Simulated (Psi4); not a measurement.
Input for Psi4:
```
memory 2 GB

molecule {
0 1
  N    -0.00000000   -0.00000000   -1.17224503
  N    -0.00000000   -0.00000000   -0.06654726
  O     0.00000000    0.00000000    1.08394325
}

set basis cc-pvdz

energy('mp2')
print_variables()
```

Question: What does this run give for the total energy, MP2 correlation energy, nuclear repulsion energy?

Answer: 
total energy: -184.221267 Ha
MP2 correlation energy: -0.5228 Eh
nuclear repulsion energy: 62.3431 Eh
